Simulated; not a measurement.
Reaction (cleavage of the Si–Si bond): `NC[SiH]([SiH3])S` + `OBOCF` → `FCOBO[SiH3]` + `NC[SiH2]S`

Program: an electronic-structure code. Geometries: PBE0-D4/def2-TZVP. ΔE: electronic, gas phase. CCSD(T)/CBS is the MP2 limit (def2-TZVPP, def2-QZVPP) plus CCSD(T) − MP2 in def2-TZVPP, frozen cores. Functionals use def2-TZVPP. B3LYP here is the variant with VWN-RPA as its local correlation; programs differ in this. One conformer a species, not always the lowest.

```
        level  ΔE (kJ/mol)
      ωB97M-V        -82.2
        B3LYP        -84.4
HF/def2-TZVPP       -112.8
MP2/CBS(def2)        -85.7
```

Question: What does CCSD(T)/CBS give? (An estimate is asked.)

Answer: Computed: -80.7 kJ/mol. The listed levels differ from it by -1.5, -3.7, -32.1, -5.0 kJ/mol.

Largest T1 diagnostic among the species: 0.013.

From PBE to PBE0 (25 % exact exchange), in def2-TZVPP and without D4, ΔE moves by −8.4 kJ/mol. The D4 term adds +6.2 kJ/mol with B3LYP and +3.6 kJ/mol with PBE0; it sums over pairs of atoms, weighted by their polarisabilities, and B3LYP, whose exchange is more repulsive, gets the larger term.

CCSD(T)/CBS has its own doubt, a few kJ/mol and more with outer-core shells, so smaller differences from it don't rank the levels.

Wall times of runs on species here: PBE0-D4/def2-TZVP vibrational analysis (2 runs), 1.8 to 2.3 min each. They ran on 2 to 4 threads of Arm Neoverse V2 (where recorded). Some shared hosts; development build.
